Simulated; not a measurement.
Results of a calculation; reference values are marked as such.
All-electron atom: No9+ in [Rn] 5f(5/2: 6, 7/2: 1).

Level of theory: Dirac Kohn-Sham, BLYP, spin-unpolarised, spherical densities, finite nucleus; Fermi nuclear charge, rms radius 5.9 fm (estimated from 0.836 A^(1/3) + 0.57 fm) (a radial shooting solver on a logarithmic mesh with Libxc functionals).

Energy parts (eV):
total: -999727.82
kinetic: 1306124.65
electron-nucleus: -2642328.08
Hartree: 352203.47
exchange-correlation: -15727.85

Orbitals (lengths in bohr, moments of r in powers of bohr; r(90%) holds 90 % of the orbital's charge):
[
 {"orbital": "1s1/2", "occ.": "2", "eigenvalue (eV)": "-149640.4", "r(90%)": "0.0218"},
 {"orbital": "2s1/2", "occ.": "2", "eigenvalue (eV)": "-29242.33", "r(90%)": "0.0764"},
 {"orbital": "2p1/2", "occ.": "2", "eigenvalue (eV)": "-28356.89", "r(90%)": "0.0654"},
 {"orbital": "2p3/2", "occ.": "4", "eigenvalue (eV)": "-21870.19", "r(90%)": "0.0810"},
 {"orbital": "3s1/2", "occ.": "2", "eigenvalue (eV)": "-7735.919", "r(90%)": "0.186"},
 {"orbital": "3p1/2", "occ.": "2", "eigenvalue (eV)": "-7318.618", "r(90%)": "0.178"},
 {"orbital": "3p3/2", "occ.": "4", "eigenvalue (eV)": "-5784.267", "r(90%)": "0.207"},
 {"orbital": "3d3/2", "occ.": "4", "eigenvalue (eV)": "-5128.081", "r(90%)": "0.184"},
 {"orbital": "3d5/2", "occ.": "6", "eigenvalue (eV)": "-4838.076", "r(90%)": "0.191"},
 {"orbital": "4s1/2", "occ.": "2", "eigenvalue (eV)": "-2200.964", "r(90%)": "0.387"},
 {"orbital": "4p1/2", "occ.": "2", "eigenvalue (eV)": "-2004.549", "r(90%)": "0.387"},
 {"orbital": "4p3/2", "occ.": "4", "eigenvalue (eV)": "-1583.891", "r(90%)": "0.441"},
 {"orbital": "4d3/2", "occ.": "4", "eigenvalue (eV)": "-1274.481", "r(90%)": "0.442"},
 {"orbital": "4d5/2", "occ.": "6", "eigenvalue (eV)": "-1200.679", "r(90%)": "0.457"},
 {"orbital": "4f5/2", "occ.": "6", "eigenvalue (eV)": "-793.2608", "r(90%)": "0.447"},
 {"orbital": "4f7/2", "occ.": "8", "eigenvalue (eV)": "-772.4859", "r(90%)": "0.454"},
 {"orbital": "5s1/2", "occ.": "2", "eigenvalue (eV)": "-632.3976", "r(90%)": "0.766"},
 {"orbital": "5p1/2", "occ.": "2", "eigenvalue (eV)": "-549.5948", "r(90%)": "0.791"},
 {"orbital": "5p3/2", "occ.": "4", "eigenvalue (eV)": "-436.8553", "r(90%)": "0.902"},
 {"orbital": "5d3/2", "occ.": "4", "eigenvalue (eV)": "-314.6247", "r(90%)": "0.988"},
 {"orbital": "5d5/2", "occ.": "6", "eigenvalue (eV)": "-297.5246", "r(90%)": "1.02"},
 {"orbital": "5f5/2", "occ.": "6", "eigenvalue (eV)": "-157.3267", "r(90%)": "1.29"},
 {"orbital": "5f7/2", "occ.": "1", "eigenvalue (eV)": "-154.0943", "r(90%)": "1.32"},
 {"orbital": "6s1/2", "occ.": "2", "eigenvalue (eV)": "-203.7826", "r(90%)": "1.55"},
 {"orbital": "6p1/2", "occ.": "2", "eigenvalue (eV)": "-174.8061", "r(90%)": "1.66"},
 {"orbital": "6p3/2", "occ.": "4", "eigenvalue (eV)": "-149.2059", "r(90%)": "1.88"}
]

The highest occupied level is 6p3/2 at -149.21 eV. The density falls to 0.001 e/bohr^3 at r = 2.67 bohr. Summed over all electrons, <r^2> = 32.14 bohr^2, which gives a Langevin (diamagnetic) susceptibility term of -25.5 x 10^-6 cm^3/mol.

The run behind this needed 0.19 s of wall time on one thread (processor not recorded).
